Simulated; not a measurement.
Reactions of `[CH3][Al]([OH])[Br]`.

Gas-phase electronic energies from the program, PBE0-D4/def2-TZVP geometries. CCSD(T)/CBS adds triple-zeta CCSD(T) − MP2 to the extrapolated MP2 energy (def2 sets, frozen cores). Functionals use def2-TZVPP. B3LYP here is the variant with VWN-RPA as its local correlation; programs differ in this. def2 core potentials past Kr. For Br, Ga, Sn outer-core shells are correlated without core-valence functions, which leaves a few kJ/mol of doubt a bond. Scalar relativity is left out up to krypton. One conformer a species, not always the lowest.

```tsv
reaction	B3LYP-D4 (kcal/mol)	CCSD(T)/CBS(def2) (kcal/mol)
`[CH3][Al]([OH])[Br]` + `N[Si]Br` → `[NH2][Al]([OH])[Br]` + `C[Si]Br`	11.3	10.1
`[CH3][Al]([OH])[Br]` + `CC(C)CS` → `C[CH](C)[Al]([CH3])[Br]` + `OCS`	51.9	54.0
`[CH3][Al]([OH])[Br]` + `O=[C](O)[GaH2]` → `[CH3][Al]([GaH2])[Br]` + `O=C(O)O`	25.7	26.9
`[CH3][Al]([OH])[Br]` + `C[O][Sn]([SH])([Cl])[Cl]` → `[CH3][Al]([SH])[Br]` + `C[O][Sn]([OH])([Cl])[Cl]`	17.7	16.1
`[CH3][Al]([OH])[Br]` + `OC[SiH2]O` → `[CH3][Al]([OH])[OH]` + `OC[SiH2]Br`	5.1	5.2
`[CH3][Al]([OH])[Br]` + `BOC` → `[CH3][AlH][OH]` + `COBBr`	21.4	21.7
`[CH3][Al]([OH])[Br]` + `[NH2][Al]([OH])[CH]=O` → `[OH][Al]([OH])[Br]` + `[CH3][Al]([NH2])[CH]=O`	3.2	2.8
`[CH3][Al]([OH])[Br]` + `COB(C)S` → `[CH3][Al]([CH3])[OH]` + `COB(S)Br`	25.5	25.7
`[CH3][Al]([OH])[Br]` + `[Cl][Ga]([Br])[Br]` → `[CH3][Al]([Br])[Br]` + `[OH][Ga]([Cl])[Br]`	11.6	9.7
`[CH3][Al]([OH])[Br]` + `CCC[SiH2]Cl` → `[CH3][Al]([Cl])[Br]` + `CCC[SiH2]O`	-1.4	-1.7
```

Largest T1 diagnostic: 0.017, for `O=[C](O)[GaH2]`.

Wall times of runs on species here (4 to 16 atoms): PBE0-D4/def2-TZVPP single point (31 runs), 1 to 17 s each on 2 to 4 threads, plus one NVIDIA H100 GPU for 4 of the runs; PBE0-D4/def2-TZVP vibrational analysis (25 runs), 18 s to 4.7 min each on 2 to 4 threads, plus one NVIDIA H100 GPU for 3 of the runs. They ran on various AMD EPYC, Arm Neoverse and Intel Xeon processors (where recorded). Some hosts and some GPUs were shared with other jobs. The program was a development build.
